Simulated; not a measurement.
Values are calculated unless marked as measured or tabulated.
Fractional charge and spin in the 6s shell of thorium: the spin-up occupation runs from 0 to 1 and the spin-down occupation from 0 to 1; the fullest corner is Th3+, [Xe] 4f14 5d10 5f(up 0.5, down 0.5) 6p6 6s(up 1, down 1). Level of theory: scalar-relativistic Kohn-Sham, r2SCAN, spin-polarised, spherical densities, finite nucleus; meta-GGA in the generalised Kohn-Sham scheme; Fermi nuclear charge, rms radius of each element as measured or else 0.836 A^(1/3) + 0.57 fm (a radial shooting solver on a logarithmic mesh with Libxc functionals). Energy (eV) minus the two flat planes that join the four corners (they meet along the diagonal where the two added fractions sum to one electron); zero is where a piecewise linear energy would lie.

down \ up       0    0.25     0.5    0.75       1
0           0.000  -1.192  -1.588  -1.191   0.000
0.25       -1.192  -1.481  -0.983   0.302  -1.139
0.5        -1.588  -0.983   0.403  -0.944  -1.516
0.75       -1.191   0.302  -0.944  -1.422  -1.135
1           0.000  -1.139  -1.516  -1.135   0.000

Corners above the fullest one (they belong to Th4+ and the next ion): (up 1, down 0) 72.000 eV, (up 0, down 1) 72.000 eV, (up 0, down 0) 158.04 eV. With half an added electron in each spin the energy lies 0.403 eV from the planes, and with half an added electron in spin up alone -1.588 eV. The planes are only a guide here: the flat-plane condition holds for ground states with one frontier orbital, while this shell lies below other occupied shells, so the corners above the fullest one are inner-hole states and not the ground states of those ions.

Time and hardware: 15 timed runs behind this took 0.21 to 0.29 s of wall time each (median 0.23 s), on one thread (processor not recorded).
